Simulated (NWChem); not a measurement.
|  | SMILES | formula | geometry optimised at |
|---|---|---|---|
| A | [CH3][Ga]([NH2])[F] | CH5FGaN | PBE0/def2-SVP |
| B | [OH][Al]([OH])[Cl] | AlH2O2Cl | PBE0/def2-SVP |
| C | [F][In]([NH2])[CH3] | CH5FInN | PBE0/def2-SVP |
| D | CB(N)F | CH5BFN | PBE0/def2-SVP |

Task: Rank by lowest singlet excitation energy, lowest first, as NWChem gives it at PBE/def2-SVPD, TDA; def2 core potentials past Kr. Flexible species stand in one conformer each, which need not be the lowest.

Result: C (4.41 eV), A (5.17 eV), B (6.03 eV), D (6.65 eV)
